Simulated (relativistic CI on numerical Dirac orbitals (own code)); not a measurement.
**What each ingredient does to the levels of Lv⁹⁷⁺**

Base calculation: Dirac-Coulomb-Breit CI, KLI orbitals optimised for each configuration, a model potential for QED, unscaled Slater integrals.

Configuration list (outside the closed core [Ne]): 3s²3p⁶3d, 3s²3p⁵3d², 3s3p⁶3d², 3s²3p⁶4s, 3s²3p⁶4p, 3s²3p⁶4d, 3s²3p⁵3d4s, 3s²3p⁶4f, 3s²3p⁵3d4p, 3s²3p⁵3d4d, 3s²3p⁶5s, 3s²3p⁵3d4f, 3s²3p⁶5p, 3s3p⁶3d4s, 3s²3p⁶5d, 3s²3p⁶5f, 3s²3p⁶5g, 3s3p⁶3d4p, 3s3p⁶4s², 3s²3p⁵3d5s, 3s²3p⁶6s, 3p⁶3d³, 3p⁵3d⁴, 3p⁵3d³4s, 3p⁶3d²4s, 3p⁵3d²4s². Double excitations out of closed p, d and f shells are left out; levels of such configurations are missing from the list, as are those of other unlisted configurations, and high levels can miss mixing partners. These lack a partner that the ground configuration has and come out too high: 3s²3p⁵3d4p, 3s²3p⁵3d4d, 3s²3p⁵3d4f, 3s²3p⁵3d5s.

Variants: (1) Breit term removed. Shifts of the energy above 3s²3p⁶3d ²D3/2, in eV, for the lowest level and the first level of each name with at least 55 % of one term (blank where a level changes its place among those of its configuration and J or its character, or is not in the variant):

```
            Level     Base    Δ(1)
   3s²3p⁶3d ²D3/2     0.00    0.00
 3s²3p⁵3d² ⁴D°1/2   475.93   +1.70
   3s²3p⁶3d ²D5/2   614.72   +9.95
 3s²3p⁵3d² ⁴G°9/2  1071.33  +16.95
3s²3p⁵3d² ²H°11/2  1088.07  +21.93
 3s²3p⁵3d² ²G°9/2  1121.34  +17.84
 3s²3p⁵3d² ²F°5/2  1166.52  +15.05
 3s²3p⁵3d² ²P°1/2  1176.47  +11.32
3s²3p⁵3d² ⁴G°11/2  1682.64  +28.80
   3s3p⁶3d² ⁴F3/2  4481.59  +13.89
 3s²3p⁵3d² ²H°9/2  4672.22  +56.59
   3s3p⁶3d² ⁴F7/2  5089.38  +27.00
   3s3p⁶3d² ⁴F5/2  5095.17  +24.69
   3s3p⁶3d² ⁴P3/2  5108.75  +21.84
   3s3p⁶3d² ²G9/2  5117.28  +31.22
   3s3p⁶3d² ²G7/2  5135.33  +27.71
   3s3p⁶3d² ²P3/2  5143.11  +23.46
   3s3p⁶3d² ²P1/2  5154.17  +20.67
   3s²3p⁶4s ²S1/2  5514.00   +6.06
  3s²3p⁶4p ²P°1/2  5683.53   -2.60
```

At this charge energies of transitions that change n are usually good to better than 1 %, and those within a shell (Δn = 0) to a few per cent.

Ionisation energy from the two ground configurations alone: base 16141.3 eV; Breit term removed 16163.5 eV.

LS names give the leading component of a level, which can be under half, so a name can repeat, a term be missing and a line seem to break the LS rules.

Of two timed runs behind this, the shorter needed 0.56 s of wall time and the longer 1.3 s, on one thread of Intel Xeon 6975P-C (Granite Rapids). The hosts were shared with other jobs, which can slow a run.
